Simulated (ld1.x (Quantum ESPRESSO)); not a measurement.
**Building the PAW potential for Ho (LDA (PZ), scalar-relativistic).**

holmium, PAW, made with ld1.x (Quantum ESPRESSO) 7.5 (LDA (PZ), scalar-relativistic). Core [Kr] 4d10 4f10, reference 5s2 5p6 5d2 6s1 6p0. Waves: 5s (bound): rcut 1.60, rcutus 1.85 bohr; 6s (bound): rcut 1.60, rcutus 1.85 bohr; 5p (bound): rcut 2.20, rcutus 2.75 bohr; 6p (bound, empty): rcut 2.20, rcutus 2.75 bohr; 5d (bound): rcut 3.00, rcutus 3.25 bohr; 5d channel at 1.05 Ry: rcut 3.00, rcutus 3.25 bohr. Local part: all-electron potential smoothed inside 1.65 bohr (lloc = -1). Core correction: a·sin(br)/r model core, default radius (ld1.x builds one for every PAW set, though the input has nlcc=.false.). Augmentation charge: BESSEL, radius 1.35 bohr.

All-electron outer shells of the reference configuration (LDA (PZ), scalar-relativistic, ld1.x):

```
shell  level (eV)  outermost node (bohr)  outermost maximum (bohr)
   4d     -164.91                   0.25                      0.52
   5s      -53.24                   0.61                      1.13
   5p      -28.04                   0.66                      1.28
   4f       -8.30                      –                      0.52
   6s       -4.14                   1.52                      3.26
   5d       -1.71                   0.74                      1.98
   6p       -1.27                   1.85                      4.63
```

Question: Is the overlap operator S = 1 + Σ q|β⟩⟨β| positive definite (Bessel basis up to 400 Ry)?

Answer: No: its lowest eigenvalue is -1.924, in the d channel, so the generalised eigenproblem breaks down once the basis is large enough.

Test run stopped at test 2 of 9 (negative rho), 1 before it not solved. Not counted: 5s2 5p6 5d1 6s2 6p0 (solver errors, printed error -741 eV).

The ghost test of this file was not conclusive. Its overlap operator is not positive definite in a basis up to 400 Ry (lowest eigenvalue p -0.51, d -1.92), so the file is unfit for use: the generalised eigenproblem breaks down once the basis is large enough, and its test numbers describe a broken file.

The calculation behind this took 3.3 s of wall time on one thread (processor not recorded).
